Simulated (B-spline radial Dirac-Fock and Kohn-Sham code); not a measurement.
## Magnetic form factor of the 6d shell of Db²⁺

System: the Db²⁺ ion, configuration [Rn] 5f14 6d2 7s1 (predicted ground configuration).

The run's input, task.json:

```json
{"items": [{
  "Z": 105,
  "q": 2,
  "cfg": [[1, 0, 2], [2, 0, 2], [2, 1, 6], [3, 0, 2], [3, 1, 6], [3, 2, 10], [4, 0, 2], [4, 1, 6], [4, 2, 10], [4, 3, 14], [5, 0, 2], [5, 1, 6], [5, 2, 10], [5, 3, 14], [6, 0, 2], [6, 1, 6], [6, 2, 2], [7, 0, 1]],
  "A": 268,
  "rrms": 5.9599,
  "do": ["scatter"],
  "s": [0.0, 0.04, 0.05, 0.07, 0.08, 0.1, 0.13, 0.16, 0.21, 0.26, 0.33, 0.41, 0.52, 0.65, 0.82, 1.03, 1.3, 1.63, 2.06, 2.59, 3.26, 4.1, 5.16],
  "pz": [0, 0.1, 0.2, 0.3, 0.4, 0.5, 0.6, 0.8, 1.0, 1.2, 1.4, 1.6, 1.8, 2.0, 2.5, 3.0, 4.0, 5.0, 7.0, 10.0, 15.0, 20.0, 30.0, 40.0, 60.0, 100.0],
  "hv_scatter": [5000, 8047.8, 10000, 17479.3, 30000, 100000, 200000, 1000000]
}]}
```

Run with: `python xray_run.py task.json out`

Method: Dirac-Fock orbitals of the configuration average with a finite nucleus. Computed with a B-spline atomic structure program. ⟨j_K⟩ is the integral of the 6d radial density with the spherical Bessel function j_K(4πsr), s = sin θ/λ.

| s (Å⁻¹) | ⟨j0⟩ | ⟨j2⟩ | ⟨j4⟩ |
| --- | --- | --- | --- |
| 0 | 1.0000 | 0.0000 | 0.0000 |
| 0.04 | 0.9388 | 0.0241 | 0.0002 |
| 0.05 | 0.9060 | 0.0368 | 0.0006 |
| 0.07 | 0.8240 | 0.0675 | 0.0021 |
| 0.08 | 0.7765 | 0.0847 | 0.0034 |
| 0.1 | 0.6730 | 0.1201 | 0.0075 |
| 0.13 | 0.5098 | 0.1696 | 0.0180 |
| 0.16 | 0.3554 | 0.2064 | 0.0334 |
| 0.21 | 0.1519 | 0.2293 | 0.0653 |
| 0.26 | 0.0291 | 0.2095 | 0.0947 |
| 0.33 | -0.0363 | 0.1457 | 0.1165 |
| 0.41 | -0.0333 | 0.0719 | 0.1113 |
| 0.52 | -0.0003 | 0.0115 | 0.0763 |
| 0.65 | 0.0193 | -0.0075 | 0.0337 |
| 0.82 | 0.0149 | 0.0003 | 0.0041 |
| 1.03 | 0.0019 | 0.0094 | -0.0019 |
| 1.3 | -0.0021 | 0.0071 | 0.0038 |

Radial moments of the shell: ⟨r²⟩ = 5.353, ⟨r⁴⟩ = 47.54, ⟨r⁶⟩ = 655.4 in powers of bohr.
